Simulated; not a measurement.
**Molecular dynamics of BF₃H₂**

input.yaml

```yaml
crystal:
  periodic: [false, false, false]
  atoms:
    - { symbol: H, position_ang: [-0.485426, -0.005694, -2.210722] }
    - { symbol: H, position_ang: [-0.321029, 0.630836, -1.945114] }
    - { symbol: F, position_ang: [1.327039, -0.02806, 0.701481] }
    - { symbol: B, position_ang: [0.058331, 0.070144, 0.942389] }
    - { symbol: F, position_ang: [-0.669069, -0.975015, 1.203462] }
    - { symbol: F, position_ang: [-0.414033, 1.267918, 0.881432] }
basis:
  gaussian: { orbitals: def2-SVP }
hamiltonian:
  xc: pbe0
md:
  timestep: 0.5
  n_steps: 100
  ensemble: nve
  temperature: 1000.0
  initial_velocities: maxwell_boltzmann
  seed: 421583
  masses: [{ species: H, mass: 3.016 }]
```

Run as:

```bash
$ dft run input.yaml --threads 1 --pin off --max-ram 2048MiB --backend cpu --events-out ev --progress --plain --runs-dir out
```

It goes on from the last frame of an earlier run, with new velocities.

Output, in part (one step line in 4, the closing report, with atoms numbered from 0):

```
md step     0: t =     0.00 fs  T =  1000.0 K  F+E_penalty+E_count = -8847.90133514 eV  E_kin = 0.517040 eV  conserved = -8847.38429514 eV  (21 SCF iters)
md step     4: t =     2.00 fs  T =   999.3 K  F+E_penalty+E_count = -8847.90134565 eV  E_kin = 0.516663 eV  conserved = -8847.38468236 eV  (28 SCF iters)
md step     8: t =     4.00 fs  T =  1001.4 K  F+E_penalty+E_count = -8847.90293972 eV  E_kin = 0.517774 eV  conserved = -8847.38516567 eV  (28 SCF iters)
md step    12: t =     6.00 fs  T =   825.5 K  F+E_penalty+E_count = -8847.81118018 eV  E_kin = 0.426798 eV  conserved = -8847.38438207 eV  (28 SCF iters)
md step    16: t =     8.00 fs  T =   769.8 K  F+E_penalty+E_count = -8847.78225108 eV  E_kin = 0.398018 eV  conserved = -8847.38423297 eV  (29 SCF iters)
md step    20: t =    10.00 fs  T =   901.9 K  F+E_penalty+E_count = -8847.85127213 eV  E_kin = 0.466332 eV  conserved = -8847.38493964 eV  (29 SCF iters)
md step    24: t =    12.00 fs  T =   926.9 K  F+E_penalty+E_count = -8847.86436892 eV  E_kin = 0.479229 eV  conserved = -8847.38513966 eV  (28 SCF iters)
md step    28: t =    14.00 fs  T =   813.5 K  F+E_penalty+E_count = -8847.80458826 eV  E_kin = 0.420592 eV  conserved = -8847.38399674 eV  (29 SCF iters)
md step    32: t =    16.00 fs  T =   896.0 K  F+E_penalty+E_count = -8847.84837432 eV  E_kin = 0.463261 eV  conserved = -8847.38511346 eV  (24 SCF iters)
md step    36: t =    18.00 fs  T =   849.1 K  F+E_penalty+E_count = -8847.82396731 eV  E_kin = 0.439018 eV  conserved = -8847.38494911 eV  (28 SCF iters)
md step    40: t =    20.00 fs  T =   689.6 K  F+E_penalty+E_count = -8847.74082072 eV  E_kin = 0.356574 eV  conserved = -8847.38424635 eV  (29 SCF iters)
md step    44: t =    22.00 fs  T =   708.1 K  F+E_penalty+E_count = -8847.75052256 eV  E_kin = 0.366114 eV  conserved = -8847.38440811 eV  (29 SCF iters)
md step    48: t =    24.00 fs  T =   832.1 K  F+E_penalty+E_count = -8847.81543303 eV  E_kin = 0.430234 eV  conserved = -8847.38519919 eV  (28 SCF iters)
md step    52: t =    26.00 fs  T =   767.8 K  F+E_penalty+E_count = -8847.78163118 eV  E_kin = 0.397004 eV  conserved = -8847.38462734 eV  (28 SCF iters)
md step    56: t =    28.00 fs  T =   739.1 K  F+E_penalty+E_count = -8847.76632803 eV  E_kin = 0.382125 eV  conserved = -8847.38420342 eV  (28 SCF iters)
md step    60: t =    30.00 fs  T =   864.1 K  F+E_penalty+E_count = -8847.83207663 eV  E_kin = 0.446786 eV  conserved = -8847.38529081 eV  (28 SCF iters)
md step    64: t =    32.00 fs  T =   785.3 K  F+E_penalty+E_count = -8847.79065845 eV  E_kin = 0.406025 eV  conserved = -8847.38463302 eV  (28 SCF iters)
md step    68: t =    34.00 fs  T =   713.9 K  F+E_penalty+E_count = -8847.75331496 eV  E_kin = 0.369101 eV  conserved = -8847.38421356 eV  (29 SCF iters)
md step    72: t =    36.00 fs  T =   833.2 K  F+E_penalty+E_count = -8847.81553998 eV  E_kin = 0.430821 eV  conserved = -8847.38471888 eV  (29 SCF iters)
md step    76: t =    38.00 fs  T =   925.1 K  F+E_penalty+E_count = -8847.86362242 eV  E_kin = 0.478332 eV  conserved = -8847.38529035 eV  (28 SCF iters)
md step    80: t =    40.00 fs  T =   817.4 K  F+E_penalty+E_count = -8847.80673702 eV  E_kin = 0.422628 eV  conserved = -8847.38410877 eV  (28 SCF iters)
md step    84: t =    42.00 fs  T =   887.0 K  F+E_penalty+E_count = -8847.84337423 eV  E_kin = 0.458629 eV  conserved = -8847.38474495 eV  (28 SCF iters)
md step    88: t =    44.00 fs  T =   957.4 K  F+E_penalty+E_count = -8847.88014846 eV  E_kin = 0.495023 eV  conserved = -8847.38512561 eV  (28 SCF iters)
md step    92: t =    46.00 fs  T =   861.0 K  F+E_penalty+E_count = -8847.82953926 eV  E_kin = 0.445162 eV  conserved = -8847.38437688 eV  (28 SCF iters)
md step    96: t =    48.00 fs  T =   881.9 K  F+E_penalty+E_count = -8847.84033512 eV  E_kin = 0.455989 eV  conserved = -8847.38434641 eV  (28 SCF iters)
md step   100: t =    50.00 fs  T =  1034.0 K  F+E_penalty+E_count = -8847.91971252 eV  E_kin = 0.534596 eV  conserved = -8847.38511662 eV  (24 SCF iters)
Total energy: -8847.91973386 eV, -325.1550528841 hartree
Atom 0 at     0.384406     0.730381    -2.513587 Å, force    -0.249546    -0.944053     0.464229 eV/Å
Atom 1 at     0.221819     0.036016    -2.165296 Å, force     0.243357     0.945738    -0.499754 eV/Å
Atom 2 at     1.152687    -0.063334     0.400947 Å, force     0.933702    -0.600202    -0.244926 eV/Å
Atom 3 at    -0.001685     0.067242     0.977279 Å, force     0.173509     0.193562    -0.348807 eV/Å
Atom 4 at    -0.608877    -0.965228     1.493430 Å, force    -0.256839     0.030964     0.195182 eV/Å
Atom 5 at    -0.489987     1.272632     0.955179 Å, force    -0.844183     0.373992     0.434076 eV/Å
Dipole moment:    -0.019244    -0.012059     0.022451 e Å
```

The run went to its last step. The conserved energy stayed within 0.17 meV per atom of its start (net change -0.14 meV per atom), so the integration is sound. A run of 0.05 ps of so small a system gives no equilibrium averages.

The same pairs are bonded in the first frame and the last. Pairs count as bonded within 1.25 times the sum of covalent radii (0.12 Å more for H–H).

Last frame:

```xyz
6
Properties=species:S:1:pos:R:3
H 0.384 0.730 -2.514
H 0.222 0.036 -2.165
F 1.153 -0.063 0.401
B -0.002 0.067 0.977
F -0.609 -0.965 1.493
F -0.490 1.273 0.955
```

Run time: 3.3 min on 1 thread of Intel(R) Xeon(R) Platinum 8259CL CPU @ 2.50GHz (Skylake/Cascade Lake), on a shared host, peak memory 0.13 GiB.
